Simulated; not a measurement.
One reagent, a row of partners

Four-centre ligand exchange: SiNH₄Cl ([NH2][SiH2][Cl]) meets different reagents, and the same bond of it breaks. Each row is one chosen step, not always the lowest open to these reactants.

Gas-phase electronic energies, without zero-point energy, by CCSD(T) at an estimated basis limit (MP2 extrapolated from triple and quadruple zeta, plus CCSD(T) − MP2 in triple zeta); the program, def2-TZVPP and QZVPP, frozen cores, on PBE0-D4/def2-TZVP structures. Extrapolation: Hartree–Fock as exp(−7.88 √X), correlation as X^−2.97. All energies, in kJ/mol, count from the separated reactants, without counterpoise correction; the start and end structures are the complexes reached by relaxing down from the saddle, and deeper ones may exist. Brackets give SMILES, or, where every atom is bracketed, only which atoms are joined. Steps whose reference was doubtful or whose search ended elsewhere are left out.

| reactants | products | broken | formed | start structure | saddle | end structure |
| --- | --- | --- | --- | --- | --- | --- |
| SiNH₄Cl ([NH2][SiH2][Cl]) + HF | SiH₂ClF ([F][SiH2][Cl]) + NH₃ | F–H, N–Si | F–Si, H–N | -26.3 | 56.8 | -99.2 |
| SiNH₄Cl ([NH2][SiH2][Cl]) + H₂O | SiH₃ClO ([OH][SiH2][Cl]) + NH₃, still joined by a dative N–Si bond | H–O, N–Si | H–N, O–Si | -22.8 | 96.6 | -69.9 |
| SiNH₄Cl ([NH2][SiH2][Cl]) + HBr | SiH₂BrCl ([Cl][SiH2][Br]) + NH₃, still joined by a dative N–Si bond | Br–H, N–Si | Br–Si, H–N | -17.8 | ? | -33.0 |
| SiNH₄Cl ([NH2][SiH2][Cl]) + H₂ | SiH₃Cl ([SiH3][Cl]) + NH₃ | H–H, N–Si | H–N, H–Si | -3.1 | 223.7 | 20.6 |
| SiNH₄Cl ([NH2][SiH2][Cl]) + SiH₄ | Si₂H₅Cl ([SiH3][SiH2][Cl]) + NH₃ | H–Si, N–Si | H–N, Si–Si | -8.3 | 240.4 | 38.9 |
| SiNH₄Cl ([NH2][SiH2][Cl]) + CH₄ | CH₅ClSi ([CH3][SiH2][Cl]) + NH₃ | C–H, N–Si | C–Si, H–N | -6.6 | 281.9 | 46.0 |

Task: What is the height of the saddle for SiNH₄Cl ([NH2][SiH2][Cl]) + HBr? (Judge from chemistry; the value comes from the calculation.)

Result: The calculation gives: 0.0 kJ/mol relative to the separated reactants, the lowest of the series; above its start structure the barrier is 0.0 − (-17.8) ≈ 17.8 kJ/mol.

So low a barrier for a moving hydrogen may vanish once zero-point energy is counted.

The T1 diagnostic stays at or below 0.012. The filled d shells of Br are correlated in sets not built for that, so values that involve them are less sure.

For scale, one of the runs: CCSD(T)/def2-TZVPP, 269 basis functions, launched by `dft run in.yaml --threads 4 --pin off --events-out ev --progress --plain --max-ram 9574MiB`. Hardware: 4 CPU threads of an Arm Neoverse V1, shared host. Wall time 2.9 min; peak host memory 6.3 GiB.
